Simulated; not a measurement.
Compare A (`C[SiH](O)O[SiH3]`) with its isomer B (`O[SiH2]C[SiH2]O`).

Gas-phase electronic energies from the program, PBE0-D4/def2-TZVP geometries. CCSD(T)/CBS adds triple-zeta CCSD(T) − MP2 to the extrapolated MP2 energy (def2 sets, frozen cores). DFT in def2-TZVPP. B3LYP here is the variant with VWN-RPA as its local correlation; programs differ in this. Each species was taken in one conformer, which may not be the lowest.

Which isomer does CCSD(T)/CBS put lower? Give the gap. (Estimate.)

Computed: A, by 111.0 kJ/mol.

Give E(B) − E(A) in kJ/mol with ωB97M-V, r2SCAN-D4, CCSD(T)/def2-TZVPP, MP2/def2-TZVPP, PBE0-D4, HF/def2-TZVPP, B3LYP. (Best estimate.)

The program gave: ωB97M-V 108.8, r2SCAN-D4 109.5, CCSD(T)/def2-TZVPP 111.3, MP2/def2-TZVPP 110.8, PBE0-D4 102.2, HF/def2-TZVPP 137.6, B3LYP 118.4. None reverses the order clearly.

Largest T1 diagnostic: 0.011.

From PBE to PBE0 (25 % exact exchange), in def2-TZVPP and without D4, E(B) − E(A) moves by +4.5 kJ/mol. In def2-TZVPP, CCSD(T) changes the Hartree–Fock value by −26.3 kJ/mol (the triples alone add −3.9 kJ/mol) and MP2 changes it by −26.8 kJ/mol.

Wall times of runs on species here (13 atoms): r2SCAN-D4/def2-TZVPP single point (2 runs), 7 s each on 2 to 4 threads, plus one NVIDIA H100 GPU for one of the runs; PBE0-D4/def2-TZVP vibrational analysis, 3.4 min on 4 threads. They ran on AMD EPYC 7R13 or Arm Neoverse V1. The hosts and some GPUs were shared, so the times are rough. The program was a development build.
